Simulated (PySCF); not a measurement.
GeHF3, SMILES [F][GeH]([F])[F]. Heavy atoms are numbered as in [GeH:1]([F:2])([F:3])[F:4]. Hydrogens are named by the atom that carries them.

Geometry: TPSSh-D3(BJ)/def2-SVP.

The numbers are results of HF/def2-TZVPD run with PySCF, not measurements.

Mulliken values depend strongly on the basis, most of all with diffuse functions as here. ESP charges are fitted to the potential on shells at 1.4 to 2.0 van der Waals radii. Atomic charges (e), one atom of each kind:

```
atom       meta-Löwdin  Mulliken    IAO  ESP fit
---------  -----------  --------  -----  -------
Ge1 (GeH)         1.77      1.26   1.86     1.12
F2               -0.56     -0.44  -0.57    -0.35
H on Ge1         -0.09      0.08  -0.13    -0.06
```
